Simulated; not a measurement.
Reactions of C3H7ClO (`CCC(O)Cl`).

Calculated with an electronic-structure code (gas phase, PBE0-D4/def2-TZVP geometries, no zero-point term in ΔE). CCSD(T)/CBS adds triple-zeta CCSD(T) − MP2 to the extrapolated MP2 energy (def2 sets, frozen cores). This one scheme is used for every species, atoms too. DFT in def2-TZVPP. B3LYP here is the variant with VWN-RPA as its local correlation; programs differ in this. No spin–orbit coupling; open shells (•) take unrestricted orbitals. Spin–orbit coupling would lower the free atoms: a little for C, Cl, O. def2 core potentials past Kr. Bonds to I are less sure, by a few kJ/mol each and by 10 to 20 or more in all where they break to atoms, as the def2 sets lack core-valence functions. Each species was taken in one conformer, which may not be the lowest.

```json
{"reaction": "`CCC(O)Cl` + HCl → `CCC(Cl)Cl` + H₂O", "B3LYP-D4 (kcal/mol)": "1.9", "PBE0-D4 (kcal/mol)": "1.6", "MP2/CBS(def2) (kcal/mol)": "-2.1", "HF/CBS(def2) (kcal/mol)": "4.8"}
{"reaction": "`CCC(O)Cl` + H₂O → `CCC(O)O` + HCl", "B3LYP-D4 (kcal/mol)": "0.6", "PBE0-D4 (kcal/mol)": "0.6", "MP2/CBS(def2) (kcal/mol)": "3.0", "HF/CBS(def2) (kcal/mol)": "-2.4"}
{"reaction": "`CCC(O)Cl` + H₂S → `CCC(O)S` + HCl", "B3LYP-D4 (kcal/mol)": "2.0", "PBE0-D4 (kcal/mol)": "1.5", "MP2/CBS(def2) (kcal/mol)": "0.5", "HF/CBS(def2) (kcal/mol)": "2.9"}
{"reaction": "`CCC(O)Cl` → `[CH2]` (triplet) + `CC(O)Cl`", "B3LYP-D4 (kcal/mol)": "102.5", "PBE0-D4 (kcal/mol)": "103.9", "MP2/CBS(def2) (kcal/mol)": "108.1", "HF/CBS(def2) (kcal/mol)": "69.2"}
{"reaction": "`CCC(O)Cl` → `OCCCCl`", "B3LYP-D4 (kcal/mol)": "6.9", "PBE0-D4 (kcal/mol)": "7.0", "MP2/CBS(def2) (kcal/mol)": "6.8", "HF/CBS(def2) (kcal/mol)": "4.8"}
{"reaction": "`CCC(O)Cl` + H₂ → `CCCCl` + H₂O", "B3LYP-D4 (kcal/mol)": "-18.0", "PBE0-D4 (kcal/mol)": "-18.5", "MP2/CBS(def2) (kcal/mol)": "-20.1", "HF/CBS(def2) (kcal/mol)": "-22.4"}
{"reaction": "`CCC(O)Cl` → 3 C• + Cl• + 7 H• + O•", "B3LYP-D4 (kcal/mol)": "1087.6", "PBE0-D4 (kcal/mol)": "1096.4", "MP2/CBS(def2) (kcal/mol)": "1108.7", "HF/CBS(def2) (kcal/mol)": "796.2"}
{"reaction": "`CCC(O)Cl` + HI → `OC(Cl)I` + `CC`", "B3LYP-D4 (kcal/mol)": "6.3", "PBE0-D4 (kcal/mol)": "7.5", "MP2/CBS(def2) (kcal/mol)": "6.2", "HF/CBS(def2) (kcal/mol)": "11.3"}
{"reaction": "`CCC(O)Cl` → `COCCCl`", "B3LYP-D4 (kcal/mol)": "16.3", "PBE0-D4 (kcal/mol)": "17.8", "MP2/CBS(def2) (kcal/mol)": "19.1", "HF/CBS(def2) (kcal/mol)": "13.7"}
{"reaction": "`CCC(O)Cl` + H₂ → `CC(O)Cl` + CH₄", "B3LYP-D4 (kcal/mol)": "-16.6", "PBE0-D4 (kcal/mol)": "-16.0", "MP2/CBS(def2) (kcal/mol)": "-14.5", "HF/CBS(def2) (kcal/mol)": "-20.3"}
```

(1) Give the CCSD(T)/CBS values in the same order. (Estimate.)

Largest T1 diagnostic: 0.011, for `[CH2]` (triplet).

Results:

(1) The calculation gave: 0.0, 1.2, 0.9, 104.9, 6.4, -19.9, 1090.8, 7.7, 17.6, -15.3 kcal/mol.

Wall-clock times of runs on species here (2 to 13 atoms): PBE0-D4/def2-TZVPP single point (17 runs), 0.05 to 5.5 s each; PBE0-D4/def2-TZVP vibrational analysis (13 runs), 0.15 s to 3.3 min each; B3LYP-D4/def2-TZVPP single point (17 runs), 0.1 to 8 s each; PBE0-D4/def2-TZVP relaxation (17 runs), 0.15 to 61 s each; CCSD(T)/def2-TZVPP single point (17 runs), 0.1 s to 7.6 min each. They ran on 2 to 4 threads of various AMD EPYC and Arm Neoverse processors (where recorded). Some hosts were shared, and the program was a development build.
